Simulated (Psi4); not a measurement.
Internal rotation in 2-phenylpyridine, C11H9N, SMILES c1ccc(-c2ccccn2)cc1, singlet. Scanned: dihedral C3–C4–C5–N10; all other coordinates were relaxed at GFN2-xTB. Points at φ and −φ are mirror images. Heavy atoms are numbered in the order of the SMILES c1ccc(-c2ccccn2)cc1, hydrogens after them in the order of the atoms that carry them; the mirror image has the same energies with the sign of each dihedral reversed.

Levels: PBE/def2-SVP // GFN2-xTB (Psi4); PBE0/def2-SVP // GFN2-xTB (Psi4); PBE-D3(BJ)/def2-SVP // GFN2-xTB (Psi4).

Energies relative to the lowest point of each profile, in kcal/mol:

```
φ / °  PBE/def2-SVP  PBE0/def2-SVP
-----  ------------  -------------
-140            1.3            1.0
-100            5.5            5.0
-80             5.5            5.0
-60             3.5            3.1
-40             1.3            1.0
0               0.0            0.0
40              1.3            1.0
60              3.5            3.1
80              5.5            5.0
120             3.5            3.1
160             0.2            0.1
180             0.0            0.0
```

Task: What does PBE-D3(BJ)/def2-SVP give at the same points?

Result: -140: 1.3; -100: 5.6; -80: 5.6; -60: 3.6; -40: 1.3; 0: 0.0; 40: 1.3; 60: 3.6; 80: 5.6; 120: 3.5; 160: 0.2; 180: 0.0 (kcal/mol).
